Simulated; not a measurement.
Values are calculated unless marked as measured or tabulated.
Po24+, 60 electrons, occupied as [Kr] 4d10 4f14.

Code: a radial shooting solver on a logarithmic mesh with Libxc functionals. Model: Dirac Kohn-Sham, PBE, spin-unpolarised, spherical densities, point nucleus.

Energy parts (Ry):
part                        energy
total                  -44017.7679
kinetic                 51788.6511
electron-nucleus      -109038.3581
Hartree                 14000.4265
exchange-correlation     -768.4873

Orbitals (lengths in bohr, moments of r in powers of bohr; r(max) is where P^2 peaks; r(90%) holds 90 % of the orbital's charge):
orbital,occ.,eigenvalue (Ry),r(90%),r(max),small-component weight
1s1/2,2,-6890.931,0.0285,0.009467,1.03e-01
2s1/2,2,-1280.167,0.102,0.05544,2.40e-02
2p1/2,2,-1232.306,0.0887,0.04040,2.41e-02
2p3/2,4,-1051.553,0.101,0.04834,2.10e-02
3s1/2,2,-344.3498,0.247,0.1560,8.12e-03
3p1/2,2,-322.7471,0.239,0.1451,8.06e-03
3p3/2,4,-282.0328,0.262,0.1611,7.17e-03
3d3/2,4,-246.8947,0.236,0.1247,7.06e-03
3d5/2,6,-238.2803,0.242,0.1291,6.83e-03
4s1/2,2,-113.3387,0.526,0.3488,2.86e-03
4p1/2,2,-103.8671,0.532,0.3458,2.77e-03
4p3/2,4,-93.58474,0.578,0.3774,2.44e-03
4d3/2,4,-78.20314,0.592,0.3668,2.25e-03
4d5/2,6,-76.24932,0.606,0.3761,2.16e-03
4f5/2,6,-56.16855,0.627,0.3265,1.85e-03
4f7/2,8,-55.68792,0.633,0.3306,1.82e-03
5s1/2,0,-51.88215,1.01,0.7110,1.05e-03
5p1/2,0,-48.05603,1.05,0.7295,9.98e-04
5p3/2,0,-45.05353,1.11,0.7833,9.19e-04

The highest occupied level is 4f7/2 at -757.67 eV. For comparison, the ionisation energy in NIST's Atomic Spectra Database is 740 eV (theoretical). In exact Kohn-Sham theory the highest level is minus the ionisation energy; the functional's error, spin-orbit coupling or QED terms that a run lacks, the filling of open shells and the uncertainty of a tabulated value can all part the two. The density falls to 0.001 e/bohr^3 at r = 1.33 bohr. Summed over all electrons, <r^2> = 6.527 bohr^2, which gives a Langevin (diamagnetic) susceptibility term of -5.17 x 10^-6 cm^3/mol.

Cost: the run behind this took 0.2 s (wall time) on one thread (processor not recorded).
